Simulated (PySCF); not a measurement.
H2ClF2GaO (SMILES O.[F][Ga]([F])[Cl]), singlet, at a GFN2-xTB geometry (such geometries of metal compounds can be far from the true shape); PySCF with CASSCF(4,3)/STO-3G.

PySCF was given this input:
```python
from pyscf import gto, scf, mcscf
import numpy

mol = gto.M(
    atom='''
Ga    0.13954374    0.07634560    0.11641820
F     1.71941911   -0.71169695   -0.03043911
F    -0.27014620    0.13436281    1.83837910
Cl   -0.63800547    1.35750856   -1.29949635
O    -0.69790721   -1.95207013    0.14556987
H    -0.98889050   -2.08444303    1.05976510
H     0.04892923   -2.54734795   -0.01331018
''',
    basis='sto-3g',
    verbose=4,
)

mf = scf.RHF(mol)
mf.kernel()
mc = mcscf.CASSCF(mf, 3, 4)
mc.fix_spin_(ss=0.0)
mc.conv_tol = 1e-5
mc.kernel()
occ = numpy.linalg.eigvalsh(mc.fcisolver.make_rdm1(mc.ci, mc.ncas, mc.nelecas))[::-1]
ss = mc.fcisolver.spin_square(mc.ci, mc.ncas, mc.nelecas)[0]
print('natural occupations', occ.round(4), ' <S^2>', round(ss, 4))
```

The log (banner, timings and long lists left out):

```
PySCF version 2.14.0

[INPUT] verbose = 4
[INPUT] num. atoms = 7
[INPUT] num. electrons = 76
[INPUT] charge = 0
[INPUT] spin (= nelec alpha-beta = 2S) = 0
[INPUT] symmetry False subgroup None
[INPUT] Mole.unit = angstrom
[INPUT] Symbol           X                Y                Z      unit          X                Y                Z       unit  Magmom
[INPUT]  1 Ga     0.139543740000   0.076345600000   0.116418200000 AA    0.263699450998   0.144272274816   0.219998513915 Bohr   0.0
[INPUT]  2 F      1.719419110000  -0.711696950000  -0.030439110000 AA    3.249231211243  -1.344912319188  -0.057521581376 Bohr   0.0
[INPUT]  3 F     -0.270146200000   0.134362810000   1.838379100000 AA   -0.510502331592   0.253908912227   3.474033012124 Bohr   0.0
[INPUT]  4 Cl    -0.638005470000   1.357508560000  -1.299496350000 AA   -1.205655604274   2.565319390153  -2.455692201372 Bohr   0.0
[INPUT]  5 O     -0.697907210000  -1.952070130000   0.145569870000 AA   -1.318853487259  -3.688877921644   0.275087186289 Bohr   0.0
[INPUT]  6 H     -0.988890500000  -2.084443030000   1.059765100000 AA   -1.868732212184  -3.939026448959   2.002665795372 Bohr   0.0
[INPUT]  7 H      0.048929230000  -2.547347950000  -0.013310180000 AA    0.092462844186  -4.813789969472  -0.025152594869 Bohr   0.0

nuclear repulsion = 505.20477551044
number of shells = 24
number of NR pGTOs = 132
number of NR cGTOs = 44
basis = sto-3g
ecp = {}

******** <class 'pyscf.scf.hf.RHF'> ********
method = RHF
initial guess = minao
damping factor = 0
level_shift factor = 0
DIIS = <class 'pyscf.scf.diis.CDIIS'>
diis_start_cycle = 1
diis_space = 8
diis_damp = 0
SCF conv_tol = 1e-09
SCF conv_tol_grad = None
SCF max_cycles = 50
direct_scf = True
direct_scf_tol = 1e-13
Set gradient conv threshold to 3.16228e-05
Initial guess from minao.
init E= -2623.74307649348
  HOMO = -0.696282439094973  LUMO = -0.290644792557756  gap/eV = 11.03796
cycle= 1 E= -2626.48865076151  delta_E= -2.75  |g|= 0.494  |ddm|= 2.99
  HOMO = -0.171457158264552  LUMO = 0.302002616446167  gap/eV = 12.88350
cycle= 2 E= -2626.61644420135  delta_E= -0.128  |g|= 0.119  |ddm|= 1.05
  HOMO = -0.236274650247732  LUMO = 0.298346176145441  gap/eV = 14.54777
cycle= 3 E= -2626.62781059936  delta_E= -0.0114  |g|= 0.0455  |ddm|= 0.339
  HOMO = -0.287846727968022  LUMO = 0.28846167286662  gap/eV = 15.68215
cycle= 4 E= -2626.6294185674  delta_E= -0.00161  |g|= 0.0132  |ddm|= 0.138
  HOMO = -0.292356107058911  LUMO = 0.288693725629448  gap/eV = 15.81117
cycle= 5 E= -2626.62960068633  delta_E= -0.000182  |g|= 0.00389  |ddm|= 0.0555
  HOMO = -0.29251922665959  LUMO = 0.28845280873518  gap/eV = 15.80905
cycle= 6 E= -2626.62962019121  delta_E= -1.95e-05  |g|= 0.00156  |ddm|= 0.0166
  HOMO = -0.292696187384713  LUMO = 0.288648257471607  gap/eV = 15.81919
cycle= 7 E= -2626.62962414307  delta_E= -3.95e-06  |g|= 0.00052  |ddm|= 0.00948
  HOMO = -0.29266897573669  LUMO = 0.288628882109201  gap/eV = 15.81792
cycle= 8 E= -2626.62962460596  delta_E= -4.63e-07  |g|= 0.00014  |ddm|= 0.0033
  HOMO = -0.292709365011225  LUMO = 0.288623587461488  gap/eV = 15.81888
cycle= 9 E= -2626.62962463937  delta_E= -3.34e-08  |g|= 4.78e-05  |ddm|= 0.000837
  HOMO = -0.292699355451377  LUMO = 0.288628217287155  gap/eV = 15.81873
cycle= 10 E= -2626.62962464371  delta_E= -4.34e-09  |g|= 1.65e-05  |ddm|= 0.000307
  HOMO = -0.292697347998751  LUMO = 0.28862853514114  gap/eV = 15.81868
cycle= 11 E= -2626.6296246442  delta_E= -4.87e-10  |g|= 5.65e-06  |ddm|= 9.68e-05
  HOMO = -0.292694342983865  LUMO = 0.288629080583208  gap/eV = 15.81862
Extra cycle  E= -2626.62962464423  delta_E= -2.91e-11  |g|= 3.3e-06  |ddm|= 1.61e-05
converged SCF energy = -2626.62962464423

******** <class 'pyscf.mcscf.mc1step.CASSCF'> ********
CAS (2e+2e, 3o), ncore = 36, nvir = 5
max_cycle_macro = 50
max_cycle_micro = 4
conv_tol = 1e-05
conv_tol_grad = None
orbital rotation max_stepsize = 0.02
orbital rotation threshold for CI restart = 0.01
augmented hessian ah_max_cycle = 30
augmented hessian ah_conv_tol = 1e-12
augmented hessian ah_linear dependence = 1e-14
augmented hessian ah_level shift = 1e-08
augmented hessian ah_start_tol = 2.5
augmented hessian ah_start_cycle = 3
augmented hessian ah_grad_trust_region = 3
kf_trust_region = 3
kf_interval = 4
ci_response_space = 4
ci_grad_trust_region = 3
with_dep4 0
natorb = False
canonicalization = True
sorting_mo_energy = False
ao2mo_level = 2
internal_rotation = False
******** <class 'pyscf.fci.addons.SpinPenaltyFCISolver'> ********
max. cycles = 50
conv_tol = 1e-08
davidson only = True
linear dependence = 1e-12
level shift = 0.001
max iter space = 12
nroots = 1
pspace_size = 400
spin = None
CASCI E = -2626.63028324955  S^2 = 0.0000000
Set conv_tol_grad to 0.00316228
macro iter   1 ( 17 JK    4 micro), CASSCF E = -2626.63147748410  dE = -1.19423455e-03  S^2 = 0.0000000
               |grad[o]|=0.00612  |grad[c]|=0.0396  |ddm|=0.0944  |maxRot[o]|=0.182
macro iter   2 ( 21 JK    4 micro), CASSCF E = -2626.63395548366  dE = -2.47799956e-03  S^2 = 0.0000000
               |grad[o]|=0.0144  |grad[c]|=0.0686  |ddm|=0.0128  |maxRot[o]|=0.239
macro iter   3 ( 21 JK    4 micro), CASSCF E = -2626.63693891592  dE = -2.98343226e-03  S^2 = 0.0000000
               |grad[o]|=0.0274  |grad[c]|=0.0318  |ddm|=0.0715  |maxRot[o]|=0.185
macro iter   4 ( 21 JK    4 micro), CASSCF E = -2626.63879853565  dE = -1.85961973e-03  S^2 = 0.0000000
               |grad[o]|=0.0265  |grad[c]|=0.00862  |ddm|=0.0446  |maxRot[o]|=0.122
macro iter   5 ( 21 JK    4 micro), CASSCF E = -2626.63954022379  dE = -7.41688146e-04  S^2 = 0.0000000
               |grad[o]|=0.0219  |grad[c]|=0.0112  |ddm|=0.0143  |maxRot[o]|=0.0978
macro iter   6 ( 21 JK    4 micro), CASSCF E = -2626.63990910066  dE = -3.68876862e-04  S^2 = 0.0000000
               |grad[o]|=0.0144  |grad[c]|=0.0134  |ddm|=0.00457  |maxRot[o]|=0.124
macro iter   7 ( 21 JK    4 micro), CASSCF E = -2626.63997083918  dE = -6.17385240e-05  S^2 = 0.0000000
               |grad[o]|=0.00716  |grad[c]|=0.00197  |ddm|=0.00101  |maxRot[o]|=0.125
macro iter   8 ( 17 JK    4 micro), CASSCF E = -2626.64001581490  dE = -4.49757235e-05  S^2 = 0.0000000
               |grad[o]|=0.00467  |grad[c]|=0.0596  |ddm|=0.00184  |maxRot[o]|=0.109
macro iter   9 ( 17 JK    4 micro), CASSCF E = -2626.64003565099  dE = -1.98360899e-05  S^2 = 0.0000000
               |grad[o]|=0.00305  |grad[c]|=0.0368  |ddm|=0.00106  |maxRot[o]|=0.102
macro iter  10 (  7 JK    2 micro), CASSCF E = -2626.64006045731  dE = -2.48063170e-05  S^2 = 0.0000000
               |grad[o]|=0.00247  |grad[c]|=0.0123  |ddm|=0.00191  |maxRot[o]|=0.0698
macro iter  11 (  6 JK    1 micro), CASSCF E = -2626.64006885465  dE = -8.39733502e-06  S^2 = 0.0000000
               |grad[o]|=0.00157  |grad[c]|=0.0156  |ddm|=0.00166  |maxRot[o]|=0.0797
macro iter  12 (  6 JK    1 micro), CASSCF E = -2626.64007006825  dE = -1.21360381e-06  S^2 = 0.0000000
               |grad[o]|=0.001  |grad[c]|=0.0016  |ddm|=0.000117  |maxRot[o]|=0.024
macro iter  13 (  7 JK    1 micro), CASSCF E = -2626.64007050751  dE = -4.39262294e-07  S^2 = 0.0000000
               |grad[o]|=0.00101  |grad[c]|=0.000339  |ddm|=7.53e-05  |maxRot[o]|=0.009
1-step CASSCF converged in  13 macro (203 JK  41 micro) steps
CASSCF canonicalization
Density matrix diagonal elements [1.99972144 1.96279739 0.03748117]
CASSCF energy = -2626.64007050751
CASCI E = -2626.64007050751  E(CI) = -12.1119277368389  S^2 = 0.0000000
natural occupations [2.     1.9713 0.0287]  <S^2> 0.0
```
